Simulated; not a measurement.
Po, configuration [Hg] 6p4. All-electron calculation, scalar-relativistic Kohn-Sham, RPBE, spin-polarised, spherical densities, point nucleus; open shells are filled with parallel spins first (spin-orbit coupling, left out, can overturn this in heavy ions). Program: a radial shooting solver on a logarithmic mesh with Libxc functionals.

Unscreened Slater integrals over Kohn-Sham orbitals (hartree). They are taken over the spin-up orbitals.

F0(6p,6p): 0.32342
F2(6p,6p): 0.17274
F0(6p,6s): 0.36572
G1(6p,6s): 0.21765
F0(6p,5d): 0.40519
F2(6p,5d): 0.11904
G1(6p,5d): 0.042423
G3(6p,5d): 0.036274
F0(6s,6s): 0.43655
F0(6s,5d): 0.52044
G2(6s,5d): 0.10188
F0(5d,5d): 0.76658
F2(5d,5d): 0.40201
F4(5d,5d): 0.26953

Derived for the open shells (J is the average intra-shell exchange parameter used in DFT+U). 6p: J = F2/5 = 0.03455 hartree.

Cost: the calculation behind this took 0.48 s of wall time on one thread (processor not recorded).
